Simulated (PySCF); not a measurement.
**³³S chemical shifts**

- σ from GIAO-PBE0/pcSseg-1
- geometry: GFN2-xTB
- program: PySCF 2.14.0 with density-fitted response routines
- non-relativistic Hamiltonian, single conformer, one averaged value for each set of equivalent atoms, gas phase

Shieldings were converted by a linear fit to measured shifts: ³³S (scatter 33.3 ppm rms vs sulfate, solution or neat liquid). A few per cent of atoms miss by over 2 rms, more outside the fitted compound classes.

(1) Give the ³³S shifts of `C1CCSC1`, `C=CC#CCSC`, `C=C(C)P1CCSCC1`, `CC(F)(F)[Si@H](S)C[SiH3]`, `CCC1=C(C(C)C)[P@@H]1=S`, `C=CC[P@](C)(=S)C(=C)C`.

(2) Order these by ³³S shift, lowest first.
A. CC#C[P@@H](=S)C(C)(C)C
B. C1CCSC1
C. S=[P@]12CCC[C@H]1CCC2
D. C=CP1(=C)CCSCC1

## Answers

(1) 
```csv
compound,environment,δ (ppm)
C1CCSC1,sulfide sulfur,-334
C=CC#CCSC,sulfide sulfur,-310
C=C(C)P1CCSCC1,sulfide sulfur,-289
CC(F)(F)[Si@H](S)C[SiH3],"sulfur bonded to Si, H",-555
CCC1=C(C(C)C)[P@@H]1=S,sulfur bonded to P,-575
C=CC[P@](C)(=S)C(=C)C,sulfur bonded to P,-562
```

(2) A (-559 ppm, sulfur bonded to P), C (-518 ppm, sulfur bonded to P), B (-334 ppm, sulfide sulfur), D (-284 ppm, sulfide sulfur).

Time and hardware: 10 timed runs behind this (PBE0/pcSseg-1 NMR shielding; inputs of 13 to 22 atoms) needed 9.5 s to 2.6 min of wall time each (median 67 s), on one thread of Arm Neoverse N1 or Arm Neoverse V1 (where recorded). Some hosts were shared with other jobs.
